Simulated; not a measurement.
Reaction (substitution at a C–Cl bond): `ClC[SiH2][SbH2]` + H₂S → `SC[SiH2][SbH2]` + HCl

Isolated molecules relaxed with PBE0-D4/def2-TZVP; ΔE leaves out vibrations. CCSD(T)/CBS adds triple-zeta CCSD(T) − MP2 to the extrapolated MP2 energy (def2 sets, frozen cores). This one scheme is used for every species. Functionals use def2-TZVPP. B3LYP here is the variant with VWN-RPA as its local correlation; programs differ in this. Elements past krypton have def2 core potentials. For Sb outer-core shells are correlated without core-valence functions, which leaves a few kJ/mol of doubt a bond. One conformer a species, not always the lowest.

`ClC[SiH2][SbH2]`:

Cartesian coordinates in Å:
```
Cl -2.059 -0.141 1.085
C -0.645 -1.078 0.538
Si 0.188 -0.239 -0.937
Sb 1.195 2.062 -0.399
H 0.037 -1.172 1.383
H -0.999 -2.074 0.267
H 1.287 -1.133 -1.402
H -0.809 -0.105 -2.031
H -0.174 2.480 0.528
H 1.980 1.401 0.969
```

H₂S:

Cartesian coordinates in Å:
```
S -0.222 -0.316 0.484
H 0.987 0.170 0.168
H -0.765 0.146 -0.652
```

`SC[SiH2][SbH2]`:

Z-matrix (Å, degrees):
```
C
Si 1 1.880
S 1 1.813 2 111.5
H 1 1.093 2 109.1 3 116.2
H 1 1.092 2 112.0 3 -125.2
Sb 2 2.578 1 113.4 3 178.0
H 2 1.486 1 109.5 3 -60.3
H 2 1.490 1 108.6 3 57.9
H 3 1.343 1 97.2 2 -53.1
H 6 1.710 2 90.5 1 -44.9
H 6 1.710 2 90.5 1 46.5
```

HCl:

Cartesian coordinates in Å:
```
Cl 0.363 -0.213 -0.481
H -0.363 0.213 0.481
```

```csv
level,ΔE (kJ/mol)
B3LYP,-15.8
MP2/def2-QZVPP,-22.5
SCS-MP2/def2-QZVPP,-19.8
HF/CBS(def2),-14.0
```

Question: What does CCSD(T)/CBS give? (Estimate.)

Answer: The calculation gave: -19.5 kJ/mol. The listed levels differ from it by 3.7, -3.0, -0.3, 5.5 kJ/mol.

Largest T1 diagnostic among the species: 0.013.

In def2-TZVPP, CCSD(T) changes the Hartree–Fock value by −6.4 kJ/mol (the triples alone add −0.8 kJ/mol) and MP2 changes it by −9.0 kJ/mol.

CCSD(T)/CBS has its own doubt, a few kJ/mol and more with outer-core shells, so smaller differences from it don't rank the levels.

Wall-clock times of runs on species here (2 to 11 atoms): PBE0-D4/def2-TZVP vibrational analysis (2 runs), 1.5 to 2.9 s each on 2 threads; PBE0-D4/def2-TZVPP single point (4 runs), 0.2 to 4.1 s each on 2 to 4 threads; CCSD(T)/def2-QZVPP single point (2 runs), 0.95 to 8 s each on 2 threads; PBE0-D4/def2-TZVP relaxation (4 runs), 0.6 to 36 s each on 2 to 4 threads; MP2/def2-QZVPP single point (2 runs), 27 to 28 s each on 4 threads; CCSD(T)/def2-TZVPP single point (4 runs), 0.25 s to 4.2 min each on 2 to 4 threads. The processor was Arm Neoverse V1 (where recorded). Some hosts were shared, so the times are rough. The program was a development build.
